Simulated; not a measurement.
# Cost against result

Saddle point of C3H9Al, closed shell (CH₅Al ([CH3][AlH2]) + C₂H₄ (C=C) → C₃H₉Al ([CH3][CH2][CH2][AlH2]); bonds formed: Al1–C5, C2–C6; bonds broken: Al1–C2), PBE0-D4/def2-TZVP structure:

```xyz
13
angstrom
Al -0.9083 -0.8197 -0.3037
C 0.8435 -0.7542 0.9553
H -0.4786 -1.9712 -1.3075
H -2.1480 -0.8773 0.6873
C -0.6352 1.0427 -1.0784
C 0.3697 1.0293 -0.0675
H 0.3411 -1.6180 1.4157
H 1.1647 -0.1327 1.7851
H 1.7030 -1.1212 0.3990
H -0.3100 0.9932 -2.1114
H -1.5195 1.6398 -0.8849
H 1.4157 1.0383 -0.3475
H 0.1616 1.5509 0.8583
```

Barriers are electronic and count from the start structure reached by relaxing down the imaginary mode.

Program: an electronic-structure code. Basis: as named in each row. Cores are frozen in the correlated methods. B3LYP uses VWN-RPA correlation. Extrapolation: Hartree–Fock as exp(−7.88 √X), correlation as X^−2.97.

Times are rough, for one single point on 4 threads of a shared host (Arm Neoverse V2).

The estimate by CCSD(T) at an estimated basis limit (MP2 extrapolated from triple and quadruple zeta, plus CCSD(T) − MP2 in triple zeta) is 27.03 kcal/mol.

```
      method       basis  time (s)  barrier (kcal/mol)  method less estimate
          HF      STO-3G   under 1               38.74                 11.71
      PBE-D4      STO-3G   under 1               16.53                -10.50
       SPW92    def2-SVP   under 1               14.94                -12.09
    B3LYP-D4       6-31G   under 1               29.34                  2.31
     PBE0-D4    def2-SVP   under 1               22.04                 -4.99
      PBE-D4    def2-SVP   under 1               19.81                 -7.22
       SPW92  def2-TZVPP         1               16.02                -11.01
      PBE-D4  def2-TZVPP         2               20.63                 -6.40
     BLYP-D4  def2-TZVPP         2               24.93                 -2.10
    B3LYP-D4  def2-TZVPP         2               26.30                 -0.73
    BHLYP-D4  def2-TZVPP         2               29.19                  2.16
     PBE0-D4  def2-TZVPP         3               22.70                 -4.33
CAM-B3LYP-D4  def2-TZVPP         3               27.14                  0.11
     CCSD(T)    def2-SVP         4               28.33                  1.30
     wB97M-V    def2-SVP         4               25.12                 -1.91
   r2SCAN-D4  def2-TZVPP         4               21.57                 -5.46
  r2SCAN0-D4  def2-TZVPP         4               23.37                 -3.66
      B2PLYP  def2-TZVPP         6               26.48                 -0.55
    PBE-QIDH  def2-TZVPP         6               24.32                 -2.71
  RPA on PBE  def2-TZVPP         6               25.31                 -1.72
     wB97X-V  def2-TZVPP         7               26.09                 -0.94
     wB97M-V  def2-TZVPP         8               26.33                 -0.70
      B97M-V  def2-TZVPP         8               24.22                 -2.81
         MP2  def2-QZVPP        25               25.86                 -1.17
     CCSD(T)  def2-TZVPP       110               27.04                  0.01
```

All methods are single points on the PBE0-D4 structures.

The T1 diagnostic stays at or below 0.015.

Labels in which every atom is bracketed show which atoms are joined, not bond orders.
